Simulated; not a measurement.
Results of a calculation; reference values are marked as such.
Pa, 91 electrons, occupied as [Rn] 5f2 7s2 7d1 (not the ground configuration).

Level of theory: scalar-relativistic Kohn-Sham, r2SCAN, spin-polarised, spherical densities, finite nucleus; open shells are filled with parallel spins first (spin-orbit coupling, left out, can overturn this in heavy ions); meta-GGA in the generalised Kohn-Sham scheme; Fermi nuclear charge, rms radius 5.6995 fm (a radial shooting solver on a logarithmic mesh with Libxc functionals).

Energy parts (eV):
| part | energy |
|---|---|
| total | -739977.69 |
| kinetic | 865376.17 |
| electron-nucleus | -1868390.75 |
| Hartree | 275630.22 |
| exchange-correlation | -12593.34 |

Orbitals (lengths in bohr, moments of r in powers of bohr):
| orbital | occ. | eigenvalue (eV) | <r^4> |
|---|---|---|---|
| 1s down | 1 | -113022.0 | 2.079e-07 |
| 1s up | 1 | -113022.0 | 2.079e-07 |
| 2s down | 1 | -21084.54 | 0.00002861 |
| 2s up | 1 | -21084.54 | 0.00002861 |
| 2p down | 3 | -17589.98 | 0.00002577 |
| 2p up | 3 | -17589.97 | 0.00002577 |
| 3s up | 1 | -5321.118 | 0.001008 |
| 3s down | 1 | -5320.898 | 0.001008 |
| 3p up | 3 | -4344.565 | 0.001194 |
| 3p down | 3 | -4344.338 | 0.001194 |
| 3d up | 5 | -3478.578 | 0.0009232 |
| 3d down | 5 | -3478.409 | 0.0009231 |
| 4s up | 1 | -1357.702 | 0.02050 |
| 4s down | 1 | -1357.589 | 0.02050 |
| 4p up | 3 | -1037.335 | 0.02829 |
| 4p down | 3 | -1037.256 | 0.02829 |
| 4d up | 5 | -707.5522 | 0.03588 |
| 4d down | 5 | -707.4594 | 0.03587 |
| 4f up | 7 | -356.8152 | 0.04269 |
| 4f down | 7 | -356.6257 | 0.04262 |
| 5s up | 1 | -303.7542 | 0.3845 |
| 5s down | 1 | -303.0932 | 0.3824 |
| 5p up | 3 | -205.8494 | 0.6318 |
| 5p down | 3 | -204.8841 | 0.6276 |
| 5d up | 5 | -100.1851 | 1.337 |
| 5d down | 5 | -98.8720 | 1.331 |
| 6s up | 1 | -52.0164 | 9.316 |
| 6s down | 1 | -50.6925 | 9.578 |
| 6p up | 3 | -28.1345 | 21.69 |
| 6p down | 3 | -27.1065 | 22.73 |
| 7s up | 1 | -7.2018 | 394.5 |
| 5f up | 2 | -7.1979 | 20.34 |
| 7s down | 1 | -7.0204 | 417.7 |
| 5f down | 0 | -5.7228 | 23.68 |
| 7d up | 1 | -0.6990 | 32030 |

The highest occupied level is 7d up at -0.699 eV. The configuration is held as typed, so some empty levels lie below it. Spin moment in Bohr magnetons: 3. Summed over all electrons, <r^2> = 233.4 bohr^2, which gives a Langevin (diamagnetic) susceptibility term of -185 x 10^-6 cm^3/mol.

Timing: the run behind this took 0.31 s (wall time) on one thread (processor not recorded).
